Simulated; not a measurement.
Born–Oppenheimer molecular dynamics of ClH5OSSn (9 atoms, charge 0, multiplicity 1). It starts at the highest image of a converged band, a first-order saddle point between two minima.

Theory: RKS B3LYP/def2-SVP.

```json
{
  "ensemble": "NVE (velocity Verlet)",
  "time step": "0.5 fs",
  "steps asked": "200",
  "starting velocities drawn for": "300 K",
  "seed": "3016"
}
```

First frame:

```xyz
9
Properties=species:S:1:pos:R:3
Sn 0.067 -0.177 -0.078
O 0.018 -0.239 2.061
H -0.801 -0.009 2.529
H 1.619 0.190 -0.699
H -0.983 1.197 -0.094
Cl -1.299 -1.672 -1.350
S 1.227 -2.512 1.142
H 0.110 -3.237 0.908
H 0.502 -1.413 2.046
```

**Question.** What does the run give?

**Answer.** The run went to its last step.

| Item | Value |
| --- | --- |
| steps done | 200 |
| time covered | 100 fs |
| mean temperature over the second half | 856 K |
| spread of the potential energy over the second half | 12.1 meV per atom |
| mean potential energy of the second half above the start | -55.9 meV per atom |

The conserved energy stayed within 0.38 meV per atom of its start (net change -0.18 meV per atom), so the integration is sound. The kinetic energy rose, since the run started high on the potential surface and went downhill. It ends in pieces (ClH3SSn + H2O), so much of that is their flight and rotation, not heat. A run of 0.1 ps of so small a system gives no equilibrium averages. The orbitals stay closed-shell, which can raise the energy where a bond breaks towards radicals; this wasn't checked here.

**Question.** What happens to the structure?

**Answer.** Between its relaxed ends the band would form Sn1–S7, O2–H9 and break Sn1–O2, S7–H9. These pairs go: Sn1–S7 2.88 → 2.40 Å, O2–H9 1.27 → 0.99 Å, Sn1–O2 2.14 → 3.73 Å, S7–H9 1.60 → 3.47 Å. In the last frame they stand as after the step (other bonds may differ from the relaxed reactants and products). It ends as ClH3SSn + H2O. Pairs count as bonded within 1.25 times the sum of covalent radii (0.12 Å more for H–H). Another seed would give other details.

**Question.** How do temperature and energy run in time?

**Answer.** 
```csv
time (fs),T (K),potential energy less start (eV),conserved less start (meV/atom)
0.0,300,0.000,0.00
5.0,275,0.023,0.02
10.0,235,0.059,0.05
15.0,294,0.006,0.07
20.0,360,-0.054,0.11
25.0,445,-0.130,0.10
30.0,460,-0.143,0.15
35.0,536,-0.212,0.15
40.0,614,-0.283,0.11
45.0,730,-0.388,0.08
50.0,812,-0.463,0.11
55.0,951,-0.591,-0.19
60.0,999,-0.634,-0.10
65.0,983,-0.619,-0.12
70.0,934,-0.576,-0.25
75.0,704,-0.364,0.17
80.0,611,-0.279,0.34
85.0,625,-0.292,0.22
90.0,840,-0.490,-0.16
95.0,1019,-0.652,-0.11
100.0,1093,-0.719,-0.18
```

Run time: 9.8 min on 2 threads of Arm Neoverse V1 (shared host), peak memory 0.24 GiB.
